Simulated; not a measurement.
`CB(F)[CH2][AlH2]` + H₂O → `CB(O)F` + `[CH3][AlH2]`  (formal hydrolysis of a B–C bond)

Computed with an electronic-structure code on PBE0-D4/def2-TZVP structures; ΔE is electronic, products minus reactants. CCSD(T)/CBS adds triple-zeta CCSD(T) − MP2 to the extrapolated MP2 energy (def2 sets, frozen cores). This one scheme is used for every species. Each species was taken in one conformer, which may not be the lowest.

`CB(F)[CH2][AlH2]`:

```xyz
12

C     1.692    0.681    0.189
B     0.593   -0.352    0.611
F     1.022   -1.581    0.953
C    -0.924   -0.097    0.624
Al   -1.699   -0.478   -1.138
H     1.294    1.570   -0.302
H     2.225    1.012    1.089
H     2.447    0.224   -0.457
H    -1.148    0.966    0.774
H    -1.462   -0.717    1.347
H    -2.705   -1.689   -1.326
H    -1.334    0.462   -2.365
```

H₂O:

Z-matrix (Å, degrees):
```
O
H 1 0.960
H 1 0.960 2 105.1
```

`CB(O)F`:

Z-matrix (Å, degrees):
```
C
B 1 1.558
H 1 1.094 2 110.3
H 1 1.090 2 112.6 3 121.6
H 1 1.094 2 110.2 3 -116.8
O 2 1.353 1 122.1 3 -121.7
F 2 1.343 1 119.9 3 58.3
H 6 0.962 2 112.8 1 -180.0
```

`[CH3][AlH2]`:

```xyz
7

C     0.641   -0.448    0.436
Al   -0.734    0.552   -0.520
H     1.029    0.094    1.302
H     0.216   -1.385    0.816
H     1.481   -0.724   -0.207
H    -1.654    1.600    0.246
H    -0.978    0.311   -2.072
```

```
           species  MP2/def2-SVP energy (Eh)
`CB(F)[CH2][AlH2]`                -446.31258
               H₂O                 -76.16208
          `CB(O)F`                -239.73187
     `[CH3][AlH2]`                -282.79454
```

Task: Work out ΔE.

Result: ΔE = (-239.73187) + (-282.79454) − (-446.31258) − (-76.16208) = -0.05175 Eh = -135.9 kJ/mol. CCSD(T)/CBS gives -109.8 kJ/mol.

Largest T1 diagnostic among the species: 0.012.

The D4 term adds +7.0 kJ/mol with B3LYP and +4.1 kJ/mol with PBE0; it sums over pairs of atoms, weighted by their polarisabilities, and B3LYP, whose exchange is more repulsive, gets the larger term. At CCSD(T), def2-SVP lies −26.0 kJ/mol from the extrapolated value and def2-TZVPP −4.2 kJ/mol. Leaving LDA and LC-ωPBE aside and taking each functional with its dispersion term where it has one, the values, not all of them listed here, spread over 15.7 kJ/mol, from CAM-B3LYP-D4 to revPBE-D4.

B3LYP here is the variant with VWN-RPA as its local correlation; programs differ in this.

Wall times of runs on species here (3 to 12 atoms): revPBE-D4/def2-TZVPP single point (4 runs), 0.2 to 2.7 s each on 2 to 4 threads; PBE0-D4/def2-TZVPP single point (4 runs), 0.2 to 3.5 s each on 2 to 4 threads; CCSD(T)/def2-SVP single point (4 runs), 0.15 to 4 s each on 2 to 4 threads; LC-wPBE/def2-TZVPP single point, 2.3 s on 4 threads; PBE0-D4/def2-TZVP relaxation (4 runs), 0.8 to 40 s each on 2 to 4 threads; PBE0-D4/def2-TZVP vibrational analysis (4 runs), 0.8 s to 2.2 min each on 2 to 4 threads. The processor was AMD EPYC 7B13 (where recorded). Some hosts were shared, and the program was a development build.
